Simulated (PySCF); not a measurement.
Computed data (PySCF 2.14.0 with density-fitted response routines): GFN2-xTB structure, shieldings: GIAO PBE0/pcSseg-1. Non-relativistic Hamiltonian, gas phase, one conformer, rapidly exchanging positions averaged.

Shifts are taken against calculated references (same method and geometry level): TMS for ¹H, ¹³C. Shifts are as computed. Against solution values, carbons near 30 ppm lie about +3 ppm off and those near 130 ppm about +5 ppm. Of 1211 compounds with measured shifts, 218 miss one by over three times the rms of a fit or turn the order of signals round; such compounds aren't used in these exercises.

Question: Order these molecules by the shift of their most shielded carbon, lowest δ first.
A. CO/C(F)=C\OC(C)=O
B. c1cc(Pc2ccoc2)co1
C. C#C[C@]1(F)[SiH2]C=C1C#N
D. COC(=O)c1pcpc(C)p1
E. Cc1nnc(C2CC2)o1

Answer: E (10.8 ppm, three-membered-ring carbon), A (23.0 ppm, methyl carbon α to a carbonyl), D (32.7 ppm, methyl carbon on an aromatic ring), C (83.2 ppm, alkyne carbon), B (122.0 ppm, aromatic CH).

Question: Order these molecules by the shift of their most deshielded carbon, lowest δ first.
A. C#C[C@]1(F)[SiH2]C=C1C#N
B. COC(=O)c1pcpc(C)p1
C. Cc1nnc(C2CC2)o1
D. c1cc(Pc2ccoc2)co1

Answer: D (152.4 ppm, aromatic CH next to the ring oxygen), A (165.9 ppm, alkene CH), C (175.2 ppm, substituted aromatic carbon next to the ring oxygen), B (216.6 ppm, substituted aromatic carbon).

Question: How many ¹³C and ¹H signals does each give (equivalence by symmetry and fast rotation, but not about amide C–N or C=N bonds)? `CO/C(F)=C\OC(C)=O`, `C#C[C@]1(F)[SiH2]C=C1C#N`, `COC(=O)c1pcpc(C)p1`, `c1cc(Pc2ccoc2)co1`, `Cc1nnc(C2CC2)o1`

Answer: CO/C(F)=C\OC(C)=O: 5 C, 3 H; C#C[C@]1(F)[SiH2]C=C1C#N: 6 C, 4 H; COC(=O)c1pcpc(C)p1: 6 C, 3 H; c1cc(Pc2ccoc2)co1: 4 C, 4 H; Cc1nnc(C2CC2)o1: 5 C, 4 H.

Run times: 5 timed runs behind this (PBE0/pcSseg-1 NMR shielding; inputs of 13 to 18 atoms) took 30 s to 1.7 min of wall time each (median 44 s), on one thread of Arm Neoverse V1 or Arm Neoverse V2 (where recorded). Some hosts were shared with other jobs.
